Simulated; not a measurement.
Start from `FCO[SiH2]BCl` and change one atom or group to get `FCO[SiH2][SiH3]`.

PBE0-D4/def2-TZVP geometries, multiplicity 1. Each molecule was computed in one conformer, which needn't be the lowest.

| property | `FCO[SiH2]BCl` |
| --- | --- |
| HOMO energy (ωB97M-V/def2-TZVPP) / eV | -10.01 |
| HOMO energy (B3LYP/def2-TZVPP) / eV | -7.65 |
| LUMO energy (PBE0/def2-TZVPP) / eV | -2.28 |
| LUMO energy (PBE/def2-TZVPP) / eV | -3.23 |
| HOMO energy (PBE/def2-TZVPP) / eV | -6.56 |
| HOMO–LUMO gap (ωB97M-V/def2-TZVPP) / eV | 9.77 |

Question: What does the change do to each property? (An estimate is asked.)

Answer: the program gave:
| property | `FCO[SiH2][SiH3]` | shift |
| --- | --- | --- |
| HOMO energy (ωB97M-V/def2-TZVPP) / eV | -10.18 | -0.17 |
| HOMO energy (B3LYP/def2-TZVPP) / eV | -7.89 | -0.24 |
| LUMO energy (PBE0/def2-TZVPP) / eV | -0.41 | 1.87 |
| LUMO energy (PBE/def2-TZVPP) / eV | -1.27 | 1.96 |
| HOMO energy (PBE/def2-TZVPP) / eV | -6.82 | -0.26 |
| HOMO–LUMO gap (ωB97M-V/def2-TZVPP) / eV | 11.57 | 1.80 |

With PBE0 the HOMO falls by 0.24 eV and the LUMO rises by 1.87 eV, so the gap widens by about 2.11 eV. PBE moves the HOMO by -0.26 eV and ωB97M-V by -0.17 eV.

B3LYP here is the variant with VWN-RPA as its local correlation; programs differ in this.

Positive LUMOs are unbound, so they and the gaps depend on the basis.

Wall-clock times of runs on species here (11 to 12 atoms): PBE0-D4/def2-TZVPP single point (2 runs), 3.4 to 3.8 s each; wB97M-V/def2-TZVPP single point (2 runs), 12 to 13 s each; PBE0-D4/def2-TZVP relaxation (2 runs), 45 s to 4.4 min each. They ran on 4 threads of Arm Neoverse V1 or Intel Xeon Platinum 8259CL. The hosts were shared, and the program was a development build.
